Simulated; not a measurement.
`CO[Si](O)(O)O` → `OC[Si](O)(O)O`  (isomerisation)

Isolated molecules relaxed with PBE0-D4/def2-TZVP; ΔE leaves out vibrations. CCSD(T)/CBS adds triple-zeta CCSD(T) − MP2 to the extrapolated MP2 energy (def2 sets, frozen cores). DFT in def2-TZVPP. Each species was taken in one conformer, which may not be the lowest.

`CO[Si](O)(O)O`:

Cartesian coordinates in Å:
```
C 1.173 -1.412 0.449
O 0.434 -0.292 0.880
Si -0.487 0.612 -0.108
O -1.094 1.735 0.909
O 0.350 1.251 -1.355
O -1.638 -0.253 -0.879
H 1.700 -1.823 1.312
H 1.909 -1.137 -0.314
H 0.520 -2.187 0.034
H -1.676 2.388 0.518
H 1.084 1.822 -1.125
H -2.274 -0.704 -0.323
```

`OC[Si](O)(O)O`:

```xyz
12

O     1.765   -1.226   -0.470
C     0.488   -0.848   -0.970
Si   -0.388    0.312    0.203
O    -1.941    0.362   -0.304
O    -0.228   -0.317    1.711
O     0.273    1.810    0.339
H     1.651   -1.484    0.450
H    -0.144   -1.725   -1.172
H     0.656   -0.369   -1.939
H    -2.578    0.854    0.216
H     0.135    0.268    2.378
H     0.311    2.363   -0.442
```

```
         level  ΔE (kcal/mol)
        B2PLYP           29.9
MP2/def2-TZVPP           30.2
```

What does CCSD(T)/CBS give? (Best estimate.)

The calculation gave: +29.6 kcal/mol. The listed levels differ from it by 0.3, 0.6 kcal/mol.

Largest T1 diagnostic among the species: 0.011.

In def2-TZVPP, CCSD(T) changes the Hartree–Fock value by −4.6 kcal/mol (the triples alone add −0.6 kcal/mol) and MP2 changes it by −4.1 kcal/mol. From PBE to PBE0 (25 % exact exchange), in def2-TZVPP and without D4, ΔE moves by +1.8 kcal/mol.

CCSD(T)/CBS has its own doubt, a few kJ/mol and more with outer-core shells, so smaller differences from it don't rank the levels.

Wall times of runs on species here (12 atoms): PBE0-D4/def2-TZVPP single point (2 runs), 3.4 to 3.7 s each; PBE0-D4/def2-TZVP relaxation (2 runs), 25 to 51 s each; PBE0-D4/def2-TZVP vibrational analysis, 3.2 min; CCSD(T)/def2-TZVPP single point (2 runs), 6 to 6.7 min each. They ran on 4 threads of Arm Neoverse V1 or Arm Neoverse V2. The hosts were shared, and the program was a development build.
